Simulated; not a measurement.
Values are calculated unless marked as measured or tabulated.
All-electron atom: Au2+ in [Xe] 4f14 5d8.75 5f0.25 (fractional occupations, a model configuration).

Level of theory: scalar-relativistic Kohn-Sham, LDA (Slater exchange, Perdew-Zunger correlation), spin-polarised, spherical densities, point nucleus; open shells are filled with parallel spins first (spin-orbit coupling, left out, can overturn this in heavy ions) (a radial shooting solver on a logarithmic mesh with Libxc functionals).

Energy parts (eV):
total: -517016.67
kinetic: 578488.76
electron-nucleus: -1285049.86
Hartree: 199096.46
exchange-correlation: -9552.04

Orbitals (lengths in bohr, moments of r in powers of bohr; r(max) is where P^2 peaks):
| orbital | occ. | eigenvalue (eV) | r(max) | <r> |
|---|---|---|---|---|
| 1s up | 1 | -80747.90 | 0.01042 | 0.01687 |
| 1s down | 1 | -80747.90 | 0.01042 | 0.01687 |
| 2s up | 1 | -14268.27 | 0.06020 | 0.07115 |
| 2s down | 1 | -14268.18 | 0.06020 | 0.07115 |
| 2p up | 3 | -12341.64 | 0.04982 | 0.06426 |
| 2p down | 3 | -12341.57 | 0.04982 | 0.06426 |
| 3s up | 1 | -3385.818 | 0.1697 | 0.1840 |
| 3s down | 1 | -3385.770 | 0.1697 | 0.1840 |
| 3p up | 3 | -2827.156 | 0.1691 | 0.1852 |
| 3p down | 3 | -2827.105 | 0.1691 | 0.1852 |
| 3d up | 5 | -2229.797 | 0.1376 | 0.1677 |
| 3d down | 5 | -2229.726 | 0.1376 | 0.1677 |
| 4s up | 1 | -753.1909 | 0.3827 | 0.4073 |
| 4s down | 1 | -753.0947 | 0.3828 | 0.4073 |
| 4p up | 3 | -569.9681 | 0.4029 | 0.4339 |
| 4p down | 3 | -569.8717 | 0.4029 | 0.4338 |
| 4d up | 5 | -350.0857 | 0.4104 | 0.4587 |
| 4d down | 5 | -349.9724 | 0.4104 | 0.4586 |
| 4f up | 7 | -105.8071 | 0.3749 | 0.4987 |
| 4f down | 7 | -105.6527 | 0.3749 | 0.4983 |
| 5s up | 1 | -133.0527 | 0.8468 | 0.9247 |
| 5s down | 1 | -132.4707 | 0.8462 | 0.9238 |
| 5p up | 3 | -84.1975 | 0.9509 | 1.067 |
| 5p down | 3 | -83.5109 | 0.9499 | 1.066 |
| 5d up | 5 | -29.9746 | 1.198 | 1.480 |
| 5d down | 3.75 | -29.2482 | 1.197 | 1.485 |
| 5f up | 0.25 | -5.2342 | 5.697 | 6.285 |
| 5f down | 0 | -4.9637 | 5.773 | 6.440 |
| 6s up | 0 | -24.7903 | 2.106 | 2.377 |
| 6s down | 0 | -24.3229 | 2.115 | 2.389 |
| 6p up | 0 | -16.1429 | 2.626 | 3.014 |
| 6p down | 0 | -15.7928 | 2.641 | 3.027 |
| 6d up | 0 | -8.1087 | 4.383 | 4.972 |
| 6d down | 0 | -7.8061 | 4.375 | 4.991 |
| 6f up | 0 | -3.0621 | 11.58 | 10.88 |
| 6f down | 0 | -2.9586 | 11.95 | 11.25 |

The highest occupied level is 5f up at -5.234 eV. The configuration is held as typed, so some empty levels lie below it. Summed over all electrons, <r^2> = 52.27 bohr^2, which gives a Langevin (diamagnetic) susceptibility term of -41.4 x 10^-6 cm^3/mol. Spin moment in Bohr magnetons: 1.5. The density falls to 0.001 e/bohr^3 at r = 3.51 bohr.

Timing: the calculation behind this took 0.47 s of wall time on one thread (processor not recorded).
